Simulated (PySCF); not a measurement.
A GIAO shielding run with PySCF 2.14.0 with density-fitted response routines (density fitting, non-relativistic, gas phase) on `N[Si@@H]([C@@H](CC)CN)NC`, C5H17N3Si:

```
$ OMP_NUM_THREADS=1 python probes_run.py task.json out

{"job": {"kind": "nmr", "xc": "PBE0", "basis": "pcSseg-1"}, "charge": 0, "multiplicity": 1}
C     -1.880803    -1.598999     0.850061
C     -1.703382    -0.910707    -0.497158
C     -0.843035     0.353338    -0.454304
C     -1.559457     1.490496     0.266832
N     -0.796749     2.722888     0.123474
Si     0.900452     0.146217     0.300236
N      2.015308     1.440445     0.038626
N      1.615214    -1.203328    -0.497334
C      2.963969    -1.614751    -0.193603
H     -0.920501    -1.914272     1.249399
H     -2.514461    -2.477707     0.741246
H     -2.348815    -0.931166     1.568168
H     -2.692529    -0.656151    -0.894179
H     -1.249157    -1.616019    -1.197329
H     -0.722151     0.679356    -1.494885
H     -1.622196     1.278956     1.336661
H     -2.592618     1.587182    -0.117475
H     -1.265298     3.484468     0.603174
H     -0.737359     2.971778    -0.859254
H      0.813265     0.070700     1.768910
H      1.684008     2.350626     0.318664
H      2.439024     1.505274    -0.874445
H      1.027583    -1.998906    -0.693240
H      3.553771    -0.725180     0.004687
H      3.017956    -2.262803     0.688153
H      3.396914    -2.149122    -1.041967
```

Hardware: 1 thread of an Arm Neoverse N1, shared host. The job also computes population analyses, field gradients.

(1) How large is the calculation?

(2) How long does it take, and how much memory does it need?

Answers

(1) 82 electrons, 245 basis functions and 1278 auxiliary functions.

(2) 120 s of wall time, with 12 SCF cycles and 4 response iterations; peak memory 1.1 GiB. Times on a shared host scatter by some tens of per cent.
